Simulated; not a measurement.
Results of a calculation; reference values are marked as such.
Am+, configuration [Rn] 5f6 6d1 7s1 (not the ground configuration).

Level of theory: scalar-relativistic Kohn-Sham, SCAN, spin-polarised, spherical densities, finite nucleus; open shells are filled with parallel spins first (spin-orbit coupling, left out, can overturn this in heavy ions); meta-GGA in the generalised Kohn-Sham scheme; Fermi nuclear charge, rms radius 5.9048 fm (a radial shooting solver on a logarithmic mesh with Libxc functionals).

Energy parts (hartree):
total: -30370.5399
kinetic: 36165.3361
electron-nucleus: -77256.4378
Hartree: 11222.2073
exchange-correlation: -501.6455

Orbitals (lengths in bohr, moments of r in powers of bohr; r(90%) holds 90 % of the orbital's charge):
| orbital | occ. | eigenvalue (hartree) | <r^2> | <r^4> | r(90%) |
|---|---|---|---|---|---|
| 1s up | 1 | -4613.616 | 0.0002390 | 1.651e-07 | 0.0242 |
| 1s down | 1 | -4613.616 | 0.0002390 | 1.651e-07 | 0.0242 |
| 2s up | 1 | -875.0769 | 0.003551 | 0.00002221 | 0.0854 |
| 2s down | 1 | -875.0746 | 0.003551 | 0.00002221 | 0.0854 |
| 2p up | 3 | -718.9486 | 0.003231 | 0.00002090 | 0.0840 |
| 2p down | 3 | -718.9464 | 0.003231 | 0.00002090 | 0.0840 |
| 3s up | 1 | -224.1212 | 0.02273 | 0.0007805 | 0.207 |
| 3s down | 1 | -224.0988 | 0.02273 | 0.0007804 | 0.207 |
| 3p up | 3 | -180.9467 | 0.02470 | 0.0009551 | 0.218 |
| 3p down | 3 | -180.9212 | 0.02469 | 0.0009550 | 0.218 |
| 3d up | 5 | -145.1193 | 0.02066 | 0.0007430 | 0.206 |
| 3d down | 5 | -145.0963 | 0.02065 | 0.0007428 | 0.206 |
| 4s up | 1 | -58.75723 | 0.1041 | 0.01548 | 0.434 |
| 4s down | 1 | -58.73796 | 0.1042 | 0.01548 | 0.434 |
| 4p up | 3 | -44.62054 | 0.1224 | 0.02181 | 0.474 |
| 4p down | 3 | -44.60305 | 0.1224 | 0.02180 | 0.474 |
| 4d up | 5 | -30.93816 | 0.1333 | 0.02724 | 0.503 |
| 4d down | 5 | -30.91662 | 0.1332 | 0.02720 | 0.503 |
| 4f up | 7 | -16.72627 | 0.1302 | 0.02987 | 0.515 |
| 4f down | 7 | -16.69263 | 0.1300 | 0.02975 | 0.515 |
| 5s up | 1 | -13.53830 | 0.4394 | 0.2693 | 0.883 |
| 5s down | 1 | -13.46167 | 0.4384 | 0.2686 | 0.882 |
| 5p up | 3 | -9.11805 | 0.5586 | 0.4430 | 1.00 |
| 5p down | 3 | -9.01870 | 0.5577 | 0.4436 | 1.00 |
| 5d up | 5 | -4.57637 | 0.7652 | 0.8796 | 1.19 |
| 5d down | 5 | -4.44794 | 0.7665 | 0.8913 | 1.19 |
| 5f up | 6 | -0.49304 | 1.974 | 8.648 | 2.04 |
| 6s up | 1 | -2.24240 | 2.136 | 6.603 | 1.97 |
| 6s down | 1 | -2.17228 | 2.171 | 6.803 | 1.99 |
| 6p up | 3 | -1.20660 | 3.350 | 17.01 | 2.50 |
| 6p down | 3 | -1.12284 | 3.301 | 16.29 | 2.47 |
| 6d up | 1 | -0.32412 | 8.723 | 131.2 | 4.19 |
| 7s up | 1 | -0.39408 | 13.40 | 262.6 | 4.97 |

The highest occupied level is 6d up at -8.820 eV. The spin density at the nucleus is 256.4 e/bohr^3 (1s 0.9, 2s -3.8, 3s -20.0, 4s 19.1, 5s -47.5, 6s 34.4, 7s 273.2). The electron density at the nucleus is 8.749e+06 e/bohr^3 (large components only). The density falls to 0.001 e/bohr^3 at r = 4.59 bohr. Summed over all electrons, <r^2> = 74.63 bohr^2, which gives a Langevin (diamagnetic) susceptibility term of -59.1 x 10^-6 cm^3/mol. Spin moment in Bohr magnetons: 8.

Empty levels of this run are not shown, since the potential may be unsettled where no density lies.

Cost: the calculation behind this took 0.43 s of wall time on one thread (processor not recorded).
